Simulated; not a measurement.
Reactions of `OC[SiH2]S`.

Gas-phase electronic energies from the program, PBE0-D4/def2-TZVP geometries. CBS: MP2 limit from def2 TZ/QZ plus the TZ coupled-cluster correction, frozen cores. This one scheme is used for every species, atoms too. Double bonds are as drawn, so ΔE can hold a change between cis and trans. DFT in def2-TZVPP. No spin–orbit coupling; open shells (•) take unrestricted orbitals. Spin–orbit coupling would lower the free atoms: a little for C, O, S, Si. Bonds to As are less sure, by a few kJ/mol each and by 10 to 20 or more in all where they break to atoms, as the def2 sets lack core-valence functions. Scalar relativity is left out up to krypton. One conformer a species, not always the lowest.

```tsv
reaction	ωB97X-V (kJ/mol)	HF/CBS(def2) (kJ/mol)	CCSD/CBS(def2) (kJ/mol)	MP2/CBS(def2) (kJ/mol)	CCSD(T)/CBS(def2) (kJ/mol)
`OC[SiH2]S` + arsine → `OC[SiH2][AsH2]` + H₂S	32	37	30	30	29
`OC[SiH2]S` + HCl → `OC[SiH2]Cl` + H₂S	-40	-47	-39	-38	-38
`OC[SiH2]S` + silanol → `[SiH3]OC[SiH2]S` + H₂O	-2	2	-5	-7	-6
`OC[SiH2]S` + SiH₄ → `[SiH3][SiH2]S` + CH₃OH	-9	-7	-11	-6	-11
`OC[SiH2]S` → `[CH2]O`• + `[SiH2]S`•	342	239	338	360	345
`OC[SiH2]S` + `O[SiH2]O` → `O[SiH2]O[SiH2]S` + CH₃OH	-128	-148	-132	-132	-130
`OC[SiH2]S` + `C/N=C/O` → `C/N=C\[SiH2]S` + `OCO`	42	43	37	40	35
`OC[SiH2]S` → C• + 6 H• + O• + S• + Si•	3378	2418	3320	3399	3367
`OC[SiH2]S` + `O=CO` → `O=CO[SiH2]CO` + H₂S	-23	-38	-26	-21	-24
`OC[SiH2]S` + `O[SiH2][SiH2]Cl` → `OC[SiH](O)S` + `[SiH3][SiH2]Cl`	-24	-17	-22	-23	-24
```

Largest T1 diagnostic: 0.016, for `[CH2]O`•.

Wall-clock times of runs on species here (2 to 13 atoms): PBE0-D4/def2-TZVPP single point (24 runs), 0.2 to 6 s each; wB97X-V/def2-TZVPP single point (24 runs), 0.45 to 14 s each; CCSD(T)/def2-TZVPP single point (24 runs), 0.25 s to 7.1 min each; PBE0-D4/def2-TZVP vibrational analysis (20 runs), 0.8 s to 5.7 min each. They ran on 2 to 4 threads of various AMD EPYC, Arm Neoverse and Intel Xeon processors (where recorded). Some hosts were shared with other jobs. The program was a development build.
